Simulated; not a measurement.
Fm0.625+, configuration [Hg] 5f12 6p(1/2: 2, 3/2: 3.375) 7s2 (fractional occupations, a model configuration). Calculated with a radial shooting solver on a logarithmic mesh with Libxc functionals: Dirac Kohn-Sham, PBE, spin-unpolarised, spherical densities, finite nucleus; open shells fill j = l - 1/2 first; Fermi nuclear charge, rms radius 5.89 fm (estimated from 0.836 A^(1/3) + 0.57 fm).

Radial electron density D(r) = 4 pi r^2 rho(r):

r (bohr),D(r) (e/bohr)
0.0005889,18.92
0.0006911,23.22
0.000811,28.37
0.0009442,34.14
0.001108,41.27
0.0013,49.56
0.001526,59.09
0.001791,69.86
0.002101,81.82
0.002466,94.76
0.002894,108.3
0.003369,121.4
0.003953,134.6
0.004639,146.4
0.005444,155.7
0.006389,161.7
0.007497,163.7
0.008798,161.5
0.01032,156.0
0.01202,149.2
0.01411,143.3
0.01655,141.6
0.01942,146.7
0.0228,159.0
0.02675,175.7
0.03139,190.9
0.03684,197.5
0.04289,192.5
0.05033,178.1
0.05906,164.1
0.06931,162.1
0.08133,175.1
0.09544,191.9
0.112,193.7
0.1314,172.5
0.153,143.5
0.1796,127.3
0.2107,134.4
0.2473,146.2
0.2902,137.1
0.3405,105.1
0.3996,71.62
0.469,54.67
0.546,51.74
0.6407,49.93
0.7519,42.89
0.8823,33.13
1.035,24.56
1.215,17.98
1.426,12.60
1.673,8.099
1.948,4.902
2.286,2.785
2.683,1.670
3.148,1.100
3.694,0.7353
4.335,0.4408
5.088,0.2193
5.97,0.08685
6.95,0.02803
8.156,0.006218
9.572,0.0009527

D(r) has 4 maxima, at r = 0.00744, 0.0371, 0.105, 0.255 bohr, and minima at 0.0160, 0.0655, 0.184 bohr, inside which lie 2.13, 10.81, 30.33 electrons.

The calculation behind this took 0.21 s of wall time on one thread (processor not recorded).
